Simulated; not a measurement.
All-electron atom: the americium ion Am28+ in [Kr] 4d10 4f14 5s2 5p5. All-electron calculation, Dirac Kohn-Sham, relativistic LDA (MacDonald-Vosko exchange, VWN5 correlation), spin-unpolarised, spherical densities, finite nucleus; open shells fill j = l - 1/2 first; Fermi nuclear charge, rms radius 5.9048 fm. Program: a radial shooting solver on a logarithmic mesh with Libxc functionals.

Radial electron density D(r) = 4 pi r^2 rho(r):

r (bohr),D(r) (e/bohr)
0.0008982,23.43
0.00116,32.40
0.001511,44.51
0.001967,59.87
0.002562,78.39
0.003309,98.55
0.004309,119.6
0.00561,137.4
0.007306,148.0
0.009437,148.3
0.01229,139.9
0.016,131.3
0.02083,135.1
0.02691,155.7
0.03505,179.9
0.04563,180.6
0.05942,157.1
0.07676,150.0
0.09995,173.8
0.1301,171.4
0.1695,126.0
0.2207,115.2
0.285,128.1
0.3712,93.79
0.4833,46.97
0.6293,24.13
0.8129,9.255
1.059,1.387
1.378,0.05861
1.795,0.0005002

D(r) has 4 maxima, at r = 0.00837, 0.0402, 0.114, 0.278 bohr, and minima at 0.0173, 0.0714, 0.202 bohr, inside which lie 2.09, 10.89, 30.42 electrons.

Cost: the calculation behind this took 0.14 s on one thread (processor not recorded).
